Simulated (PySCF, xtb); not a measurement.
C₂H₆F₂Si, SMILES C[C@@H](F)[SiH2]F.

GFN2-xTB (xtb) at its own geometry gives an orbital gap of 5.48 eV and a dipole moment of 3.02 D.

The structure is a stationary point at ωB97X-D3(BJ)/def2-SVP. The structure was generated by enumeration; whether it is a known compound was not checked. Other conformers were not sampled.

Task: What does PySCF with PBE/def2-TZVP give? (An estimate is asked for; the answer gives what the named calculation found.)

Result: gap 6.14 eV (levels -7.01 and -0.87 eV), dipole 2.49 D.
